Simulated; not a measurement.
A set of 12 reactions (stannylene extrusion), with CCSD(T)/CBS values in kJ/mol:

| reaction | ΔE |
| --- | --- |
| `[OH][SnH2][OH]` → H₂ + `[OH][Sn][OH]` | -32.2 |
| `C[O][SnH]([OH])[OH]` → CH₃OH + `[OH][Sn][OH]` | -16.7 |
| `C[NH][SnH]([Cl])[O]C` → `C[O][Sn][Cl]` + CH₃NH₂ | -43.9 |
| `C[O][SnH]([CH3])[NH2]` → CH₄ + `C[O][Sn][NH2]` | -55.6 |
| `[SH][Sn]([Cl])([Cl])[Cl]` → Cl₂ + `[SH][Sn][Cl]` | 311.4 |
| `[CH3][SnH]([CH3])[SiH3]` → `[CH3][Sn][CH3]` + SiH₄ | 101.3 |
| `[SiH3][O][SnH2][Cl]` → H₂ + `[SiH3][O][Sn][Cl]` | -30.7 |
| `C[O][SnH]([CH3])[O]CC(F)(F)F` → `C[O][Sn][CH3]` + `OCC(F)(F)F` | 62.6 |
| `[CH3][Sn]([CH3])([CH3])[CH3]` → `CC` + `[CH3][Sn][CH3]` | 95.0 |
| `[CH3][Sn]([Cl])([Cl])[Cl]` → Cl₂ + `[CH3][Sn][Cl]` | 387.9 |
| `C[O][SnH]([OH])[OH]` → H₂O + `C[O][Sn][OH]` | -16.5 |
| `C[O][SnH]([CH3])[NH2]` → `[CH3][Sn][NH2]` + CH₃OH | 43.5 |

Gas-phase electronic energies from the program, PBE0-D4/def2-TZVP geometries. CCSD(T)/CBS is the MP2 limit (def2-TZVPP, def2-QZVPP) plus CCSD(T) − MP2 in def2-TZVPP, frozen cores. This one scheme is used for every species. DFT in def2-TZVPP. B3LYP here is the variant with VWN-RPA as its local correlation; programs differ in this. Elements past krypton have def2 core potentials. For Sn outer-core shells are correlated without core-valence functions, which leaves a few kJ/mol of doubt a bond. Each species was taken in one conformer, which may not be the lowest.

(1) Give the mean, mean absolute and largest difference (level minus CCSD(T)/CBS, kJ/mol) for: PBE-D4, r2SCAN-D4, PBE0-D4, B3LYP-D4, ωB97M-V, PBE0, B3LYP, MP2/def2-TZVPP, SCS-MP2/def2-TZVPP, CCSD/def2-TZVPP, MP2/def2-QZVPP, SCS-MP2/def2-QZVPP, HF/CBS(def2), CCSD/CBS(def2). (Best estimate.)

The largest T1 diagnostic in the set is 0.018, for `[OH][Sn][OH]` (customary mark 0.02).

CCSD(T)/CBS is a level of theory with its own doubt, and the functionals carry their triple-zeta basis error, so these figures describe this set and don't rank the functionals.

Answers

(1) The program gave:
```
             level   mean  mean absolute  largest
            PBE-D4  -22.9           22.9    -38.2
         r2SCAN-D4   -5.1            5.3    -13.4
           PBE0-D4   -5.5            8.0    -14.1
          B3LYP-D4  -27.5           27.5    -35.2
           ωB97M-V   -5.7            6.5    -13.6
              PBE0  -12.6           13.7    -24.0
             B3LYP  -39.6           39.6    -51.2
    MP2/def2-TZVPP   -0.5            4.8     12.2
SCS-MP2/def2-TZVPP   -7.2            7.2    -15.7
   CCSD/def2-TZVPP   -1.2            5.3    -11.4
    MP2/def2-QZVPP   -1.1            6.3     13.9
SCS-MP2/def2-QZVPP   -6.7            6.7    -13.5
      HF/CBS(def2)   -6.9           16.9    -47.0
    CCSD/CBS(def2)   -2.2            3.1     -6.7
```

Wall times of runs on species here (2 to 19 atoms): PBE-D4/def2-TZVPP single point (29 runs), 0.1 to 11 s each on 2 to 6 threads, plus one NVIDIA H100 GPU for 5 of the runs; r2SCAN-D4/def2-TZVPP single point (29 runs), 0.2 to 9 s each on 2 to 6 threads, plus one NVIDIA H100 GPU for 5 of the runs; CCSD(T)/def2-QZVPP single point (9 runs), 0.15 s to 4.8 min each on 2 threads, plus one NVIDIA H100 GPU for 2 of the runs; PBE0-D4/def2-TZVP vibrational analysis (24 runs), 0.15 s to 2.9 min each on 2 to 4 threads, plus one NVIDIA H100 GPU for one of the runs. They ran on various AMD EPYC, Arm Neoverse and Intel Xeon processors (where recorded). Some hosts and some GPUs were shared, and the program was a development build.
